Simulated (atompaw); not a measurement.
## Scattering properties, PAW (atompaw) potential for Cm (Z = 96)

| Property | Result |
| --- | --- |
| Element | Cm |
| Generator | atompaw 4.2.0.5 |
| Type | PAW |
| Functional | PBE |
| Relativity | scalar-relativistic |
| Frozen core | [Xe] 4f14 5d10 5f7 |
| Valence charge | 11 |
| Reference configuration | 6s2 6p6 6d1 7s1.5 7p0.5 |
| Partial waves | 6s (bound): rc 2.25 bohr; 7s (bound): rc 3.00 bohr; 6p (bound): rc 2.25 bohr; 7p (bound): rc 3.00 bohr; 6d (bound): rc 3.00 bohr; 6d channel at 0.35 Ry: rc 3.00 bohr |
| Local potential | bessel scheme, radius 2.80 bohr |
| Core correction | smooth core density matched at 2.55 bohr |
| Augmentation charge | besselshape compensation charge, radius 2.25 bohr; PAW radius 3.00 bohr; waves and projectors: custom polynom vanderbiltortho |

The phase is arctan(r·u′/u) with u = r·R(r), unwrapped; energies in Ry, scanned from -6 to 5 Ry. A pole is an energy at which the radial function vanishes at the test radius. The pseudo phase is shifted by a multiple of π to meet the all-electron one at the reference energy, and phase errors are pseudo minus all-electron; the curves can meet again beyond the range given. Levels narrower than the energy grid can be missing from the lists of poles.

Task: For each channel, where are the poles, and over which energies does the pseudopotential scatter like the atom?

Result:

| channel | radius (bohr) | reference energy (Ry) | poles, all-electron | poles, pseudo | unbroken range about the reference energy with phases within 0.05 rad | phase error 1 Ry above the reference energy (rad) |
| --- | --- | --- | --- | --- | --- | --- |
| s | 3.02 | -0.37 | -4.15, 1.95 | -4.15, 1.88 | below 3.6 | -0.003 |
| p | 3.02 | -0.11 | -1.81, 3.76 | -1.81, 3.73 | the whole range | -0.001 |
| d | 3.02 | -0.19 | 0.68 | 0.68 | below 3.1 | +0.000 |

Phases in the d channel:

```csv
E (Ry),all-electron,pseudo
-6.00,1.432,1.432
-5.76,1.429,1.429
-5.52,1.426,1.426
-5.28,1.422,1.422
-5.04,1.419,1.419
-4.80,1.414,1.415
-4.56,1.410,1.410
-4.32,1.405,1.405
-4.08,1.400,1.400
-3.84,1.394,1.394
-3.60,1.387,1.387
-3.36,1.380,1.380
-3.12,1.371,1.371
-2.88,1.362,1.362
-2.64,1.351,1.351
-2.40,1.337,1.337
-2.16,1.321,1.321
-1.92,1.301,1.301
-1.68,1.274,1.274
-1.44,1.238,1.239
-1.20,1.186,1.186
-0.96,1.102,1.102
-0.72,0.940,0.940
-0.48,0.539,0.539
-0.24,-0.439,-0.439
0.00,-1.133,-1.133
0.24,-1.387,-1.387
0.48,-1.508,-1.508
0.72,-1.583,-1.583
0.96,-1.637,-1.637
1.20,-1.683,-1.683
1.44,-1.726,-1.726
1.68,-1.772,-1.772
1.92,-1.827,-1.826
2.16,-1.897,-1.895
2.40,-1.999,-1.995
2.64,-2.167,-2.158
2.88,-2.486,-2.461
3.12,-3.087,-3.034
3.36,-3.748,-3.698
3.60,-4.124,-4.093
3.84,-4.315,-4.295
4.08,-4.425,-4.410
4.32,-4.496,-4.484
4.56,-4.546,-4.535
4.80,-4.583,-4.573
```

The atompaw run behind this took 16 s of wall time on one thread (processor not recorded).
